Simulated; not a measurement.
All-electron atom: Og in [Rn] 5f14 6d10 7s2 7p6 (a chosen configuration; the ground configuration is not known). Calculated with a radial shooting solver on a logarithmic mesh with Libxc functionals: scalar-relativistic Kohn-Sham, PBEsol, spin-polarised, spherical densities, point nucleus.

Normalised radial functions P(r) = r R(r), r in bohr:

| r | 6p | 7s |
|---|---|---|
| 0.0005003 | 0.0031 | 0.0676 |
| 0.0006835 | 0.0049 | 0.0764 |
| 0.0009413 | 0.0079 | 0.0854 |
| 0.001286 | 0.0126 | 0.0933 |
| 0.001757 | 0.0198 | 0.0989 |
| 0.002419 | 0.0314 | 0.1002 |
| 0.003305 | 0.0486 | 0.0943 |
| 0.004552 | 0.0748 | 0.0772 |
| 0.006219 | 0.1110 | 0.0466 |
| 0.008564 | 0.1598 | -0.0008 |
| 0.0117 | 0.2146 | -0.0582 |
| 0.01598 | 0.2623 | -0.1125 |
| 0.02201 | 0.2722 | -0.1364 |
| 0.03007 | 0.1999 | -0.0952 |
| 0.04141 | 0.0110 | 0.0239 |
| 0.05657 | -0.2370 | 0.1562 |
| 0.07791 | -0.3685 | 0.1699 |
| 0.1064 | -0.1579 | -0.0200 |
| 0.1454 | 0.3100 | -0.2388 |
| 0.2002 | 0.4743 | -0.1322 |
| 0.2736 | -0.0854 | 0.2483 |
| 0.3767 | -0.6930 | 0.2688 |
| 0.5147 | -0.2653 | -0.2539 |
| 0.7088 | 0.8195 | -0.4745 |
| 0.9683 | 1.2246 | 0.1075 |
| 1.323 | 0.7941 | 0.7867 |
| 1.822 | 0.2644 | 0.8623 |
| 2.489 | 0.0467 | 0.5001 |
| 3.427 | 0.0035 | 0.1653 |
| 4.682 | 0.0001 | 0.0309 |
| 6.448 | 0.0000 | 0.0026 |
| 8.809 | 0.0000 | 0.0001 |

6p: eigenvalue -111.77 eV, 4 radial nodes at r = 0.0420, 0.119, 0.264, 0.558 bohr, <r> = 1.00 bohr, 90 % of the charge inside 1.41 bohr. 7s: eigenvalue -28.674 eV, 6 radial nodes at r = 0.00852, 0.0393, 0.104, 0.224, 0.449, 0.928 bohr, <r> = 1.77 bohr, 90 % of the charge inside 2.52 bohr.

Time and hardware: the calculation behind this took 0.39 s on one thread (processor not recorded).
